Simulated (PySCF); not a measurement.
Species: C2H12Si3.
Cartesian coordinates in Å at the GFN2-xTB level; atoms count from 1:
```xyz
17
C2H12Si3 angstrom
Si    -2.438   -0.078    0.337
C     -0.630   -0.557    0.679
C      0.382   -0.150   -0.403
Si     0.720    1.723   -0.442
Si     1.992   -1.154   -0.202
H     -3.283   -0.727    1.345
H     -2.635    1.370    0.408
H     -2.815   -0.559   -0.995
H     -0.314   -0.142    1.640
H     -0.603   -1.645    0.806
H     -0.037   -0.423   -1.379
H      1.211    2.156    0.869
H     -0.493    2.474   -0.774
H      1.732    2.006   -1.462
H      2.932   -0.832   -1.276
H      2.602   -0.864    1.097
H      1.670   -2.585   -0.258
```

The closed-shell SCF was solved with PySCF and density fitting under several settings on one GFN2-xTB geometry (grid level 2 and gas phase unless stated).

| settings | basis functions | SCF cycles | E (Eh) | HOMO (eV) | LUMO (eV) | dipole (D) |
| --- | --- | --- | --- | --- | --- | --- |
| PBE0/pcSseg-1 | 166 | 12 | -951.3697 | -7.93 | 0.21 | 0.38 |
| CAM-B3LYP/def2-SVPD | 208 | 12 | -951.5198 | -9.17 | 0.89 | 0.37 |
| X3LYP/cc-pVDZ, grid level 1 | 142 | 9 | -951.7554 | -7.61 | 0.37 | 0.40 |
| X3LYP/pcseg-1, grid level 1 | 142 | 9 | -951.7242 | -7.71 | 0.08 | 0.36 |

Task: Estimate the row for these settings: PBE0/6-311+G(2d,p), energy threshold 1e-11 Eh.

Result: 
```json
{"settings": "PBE0/6-311+G(2d,p), energy threshold 1e-11 Eh", "basis functions": "231", "SCF cycles": "11", "E (Eh)": "-951.4624", "HOMO (eV)": "-7.87", "LUMO (eV)": "-0.21", "dipole (D)": "0.41"}
```

Task: Over all rows, what range does the HOMO–LUMO gap span?

Result: From 7.66 eV (PBE0/6-311+G(2d,p), energy threshold 1e-11 Eh) to 10.06 eV (CAM-B3LYP/def2-SVPD). The functional of the narrowest has 25 % exact exchange, that of the widest range-separated exact exchange.

Task: And the dipole moment?

Result: From 0.36 D (X3LYP/pcseg-1, grid level 1) to 0.41 D (PBE0/6-311+G(2d,p), energy threshold 1e-11 Eh); the largest is 1.14 times the smallest, and the median is 0.38 D.

Task: Compare two rows with the functional PBE0: PBE0/pcSseg-1 and PBE0/6-311+G(2d,p), energy threshold 1e-11 Eh. Which energy is lower, and by how much?

Result: PBE0/6-311+G(2d,p), energy threshold 1e-11 Eh (231 functions) lies 0.0927 Eh or 58 kcal/mol below PBE0/pcSseg-1 (166 functions).

Cycle counts include a coarse-grid stage where the run had one. All basis functions are spherical, in the Pople sets too.

One conformer stands for the species.

Wall-clock times with 17 atoms in the input: PBE0/pcSseg-1 NMR shielding, 20 s; X3LYP/pcseg-1 indirect spin-spin coupling, 26 s; X3LYP/cc-pVDZ indirect spin-spin coupling, 27 s; PBE0/6-311+G(2d,p) NMR shielding, 31 s; TDDFT CAM-B3LYP/def2-SVPD, 82 s. They ran on one thread of Arm Neoverse N1 or Arm Neoverse V1. This isn't a like-for-like benchmark. The hosts were shared with other jobs, which can slow a run.
